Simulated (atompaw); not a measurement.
Cutoff test, copper (Cu), PAW (atompaw)

```json
{
 "Element": "Cu (Z = 29)",
 "Generator": "atompaw 4.2.0.5",
 "Type": "PAW",
 "Functional": "PBE",
 "Relativity": "scalar-relativistic",
 "Frozen core": "[Ar]",
 "Valence charge": "11",
 "Reference configuration": "3d9 4s0 4p0 (charge +2)",
 "Partial waves": "4s (bound, empty): rc 2.75 bohr; 4s channel at 0.45 Ry: rc 2.75 bohr; 4p (bound, empty): rc 2.75 bohr; 4p channel at -0.55 Ry: rc 2.75 bohr; 3d (bound): rc 1.15 bohr; 3d channel at 2.05 Ry: rc 1.15 bohr",
 "Local potential": "bessel scheme, radius 2.00 bohr",
 "Core correction": "smooth core density matched at 1.95 bohr",
 "Augmentation charge": "sinc compensation charge, radius 2.50 bohr; PAW radius 2.75 bohr; waves and projectors: custom rrkj vanderbiltortho"
}
```

The pseudo-atom Hamiltonian at the reference potential is diagonalised in spherical Bessel functions j_l(qr) that vanish at 20 bohr, with q² up to the cutoff. All-electron valence levels (Ry): 4s -1.6423, 4p -1.1280, 3d -2.1776.

Q: How do the lowest levels (Ry) of each channel move with the cutoff, and are there ghosts?

A:

```csv
cutoff (Ry),s #1,s #2,p #1,p #2,d #1,f #1,Σ f·Δε (mRy)
8,-1.6423,-0.5837,-1.1274,-0.4424,-0.6999,-0.2678,13299.4
15,-1.6423,-0.5838,-1.1280,-0.4425,-0.9027,-0.2678,11474.7
30,-1.6424,-0.5838,-1.1281,-0.4425,-1.6857,-0.2678,4428.1
45,-1.6424,-0.5838,-1.1281,-0.4425,-2.0518,-0.2678,1132.7
70,-1.6424,-0.5838,-1.1281,-0.4425,-2.1723,-0.2678,48.3
100,-1.6424,-0.5838,-1.1281,-0.4425,-2.1765,-0.2678,10.3
160,-1.6424,-0.5838,-1.1281,-0.4425,-2.1775,-0.2678,1.1
230,-1.6424,-0.5838,-1.1281,-0.4425,-2.1776,-0.2678,0.2
400,-1.6424,-0.5838,-1.1281,-0.4425,-2.1777,-0.2678,0.0
```

Result: no extra level below or beside the all-electron valence levels (s, p, d, f tested); 10 mRy is reached at 110 Ry and 1 mRy at 180 Ry.

The atompaw run behind this took 2.8 s on one thread (processor not recorded).
